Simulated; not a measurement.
`C[CH2][InH][OH]` + NH₃ → `[NH2][InH][OH]` + ethane  (ligand exchange at the In–C bond)

Program: an electronic-structure code. Geometries: PBE0-D4/def2-TZVP. ΔE: electronic, gas phase. CBS: MP2 limit from def2 TZ/QZ plus the TZ coupled-cluster correction, frozen cores. This one scheme is used for every species. DFT in def2-TZVPP. Elements past krypton have def2 core potentials. For In outer-core shells are correlated without core-valence functions, which leaves a few kJ/mol of doubt a bond. Each species was taken in one conformer, which may not be the lowest.

```
             level  ΔE (kJ/mol)  difference from CCSD(T)/CBS
       LDA (SPW92)        -38.1                          2.2
         revPBE-D4        -35.7                          4.6
         r2SCAN-D4        -41.4                         -1.1
            B97M-V        -42.9                         -2.6
        r2SCANh-D4        -41.3                         -1.0
          BHLYP-D4        -43.6                         -3.3
           ωB97M-V        -40.3                          0.0
            B2PLYP        -44.0                         -3.7
          PBE-QIDH        -40.8                         -0.5
              PBE0        -39.5                          0.8
           r2SCANh        -42.1                         -1.8
           r2SCAN0        -42.1                         -1.8
     CCSD/def2-SVP        -44.8                         -4.5
CCSD(T)/def2-TZVPP        -39.0                          1.3
SCS-MP2/def2-QZVPP        -42.8                         -2.5
      HF/CBS(def2)        -53.3                        -13.0
       CCSD(T)/CBS        -40.3                            0
```

What do rigid-rotor, harmonic-oscillator terms from PBE0-D4/def2-TZVP frequencies (298.15 K, 1 bar) make of the CCSD(T)/CBS value? (Estimate.)

The program gave: ΔZPE = +1.9 kJ/mol, ΔH = -40.7 kJ/mol, ΔS = -11 J/(mol·K), ΔG = -37.5 kJ/mol. Modes under 50 cm⁻¹ make the entropy rough.

Largest T1 diagnostic among the species: 0.016.

At CCSD(T), def2-SVP lies −3.6 kJ/mol from the extrapolated value and def2-TZVPP +1.3 kJ/mol. Leaving LDA and LC-ωPBE aside and taking each functional with its dispersion term where it has one, the values, not all of them listed here, spread over 9.5 kJ/mol, from CAM-B3LYP-D4 to revPBE-D4. The D4 term adds +3.4 kJ/mol with B3LYP and +2.0 kJ/mol with PBE0; it sums over pairs of atoms, weighted by their polarisabilities, and B3LYP, whose exchange is more repulsive, gets the larger term.

B3LYP here is the variant with VWN-RPA as its local correlation; programs differ in this.

CCSD(T)/CBS has its own doubt, a few kJ/mol and more with outer-core shells, so smaller differences from it don't rank the levels.

Wall times of runs on species here (4 to 11 atoms): revPBE-D4/def2-TZVPP single point (4 runs), 0.56 to 1.3 s each on 2 to 4 threads; LC-wPBE/def2-TZVPP single point (2 runs), 0.75 to 1.9 s each on 2 threads; B3LYP-D4/def2-TZVPP single point (4 runs), 0.83 to 3.9 s each on 2 to 4 threads; B97M-V/def2-TZVPP single point (4 runs), 1.2 to 4.6 s each on 2 to 4 threads; CCSD(T)/def2-QZVPP single point (3 runs), 6 s to 4.8 min each on 2 threads, plus one NVIDIA H100 GPU for one of the runs; PBE0-D4/def2-TZVP vibrational analysis (4 runs), 7.5 to 89 s each on 2 to 4 threads. They ran on AMD EPYC 7R13 or Intel Xeon Platinum 8559C (where recorded). Some hosts and some GPUs were shared, so the times are rough. The program was a development build.
